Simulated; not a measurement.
The numbers below are computed, except where a source is named.
Problem. Ionisation ladder of hassium, from Hs to Hs2+. Each ion is in the ground configuration listed by NIST, and IE = E(next ion) - E(this ion). Level of theory: Dirac Kohn-Sham, PBE, spin-unpolarised, spherical densities, finite nucleus; open shells are shared between the two j in proportion to 2j + 1; Fermi nuclear charge, rms radius 5.97 fm (estimated from 0.836 A^(1/3) + 0.57 fm) (a radial shooting solver on a logarithmic mesh with Libxc functionals).

| species | configuration | IE, Delta-SCF (eV) | <r> HOMO (bohr) |
|---|---|---|---|
| Hs | [Rn] 5f14 6d6 7s2 | 9.593 | 2.18 |
| Hs+ | [Rn] 5f14 6d5 7s2 | ? | 2.02 |
| Hs2+ | [Rn] 5f14 6d5 7s1 | 28.436 | 1.94 |

Estimate the withheld Delta-SCF values.

Solution. Hs+: 19.691 eV (NIST 18.2).

Beside tabulated values, note that spin-unpolarised runs miss the spin-polarisation part of the exchange energy of open shells.

Time and hardware: 4 timed runs behind this took 0.22 to 3.8 s of wall time each, on one thread (processor not recorded).
